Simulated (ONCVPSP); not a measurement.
**berkelium, ONCV: configuration errors across variants**

| Item | Value |
| --- | --- |
| Element | Bk |
| Generator | ONCVPSP 4.0.1 |
| Type | optimised norm-conserving Vanderbilt (ONCV) |
| Functional | PBEsol |
| Relativity | scalar-relativistic |
| Frozen core | [Xe] 4f14 5d10 |
| Valence charge | 19 |
| Reference configuration | 5f8 6s2 6p6 6d1 7s2 |
| Partial waves | 6s+7s: rc 2.20 bohr, ncon 4, nbas 7, qcut 4.1 1/bohr, 2 projectors; 6p: rc 2.05 bohr, ncon 4, nbas 7, qcut 5.5 1/bohr, 3 projectors, debl 1.4 Ha; 6d: rc 3.25 bohr, ncon 4, nbas 9, qcut 4 1/bohr, 2 projectors, debl 1.5 Ha; 5f: rc 1.40 bohr, ncon 4, nbas 9, qcut 14.5 1/bohr, 3 projectors, debl 3.8 Ha |
| Local potential | polynomial inside 1.35 bohr (lpopt 5, dvloc0 0 Ha) |
| Core correction | Teter function, fcfact 5.5, rcfact 1.3 |

All-electron excitation energies from the reference (eV): (1) 5f9 6s2 6p6 6d0 7s2 -4.206; (2) 5f9 6s2 6p6 6d0 7s1 2.343; (3) 5f9 6s2 6p6 6d0 7s0 14.439; (4) 5f9 6s2 6p6 6d0 7s1.5 -1.591.

1 further variants failed, have other tests or too few solved ones, and are left out.

A true bound ghost makes a file unfit for plane-wave use even where its test errors are small: the radial tests pick states by their node count and pass the ghost by.

Errors AE − PS in meV (a dash: test not solved or not reliable):

| change | (1) | (2) | (3) | (4) | bound ghosts | GHOST(+) flags above zero |
| --- | --- | --- | --- | --- | --- | --- |
| base | -80 | -76 | -67 | -78 | s | p, d |
| s: qcut 2.7 | -79 | -73 | -62 | -77 | s | p, d |
| d: debl 0.9 | -80 | -76 | -67 | -78 | s | p, d |
| s: rc 2.02 | -84 | -81 | -75 | -83 | s | p, d |
| core correction Teter function, fcfact 3, rcfact 1.15 | -75 | -70 | -60 | -73 | s | p, d |
| core correction Teter function, fcfact 7.4, rcfact 1.3 | -82 | -78 | -69 | -80 | s | p, d |

Problem. Give the same row for: p: rc 2.5.

Solution. -63, -59, -54, -61; bound ghosts: s; GHOST(+) flags above zero: p, d.

Cost: 7 timed runs behind this took 6.6 to 8.3 s of wall time each (median 6.8 s), on one thread (processor not recorded).
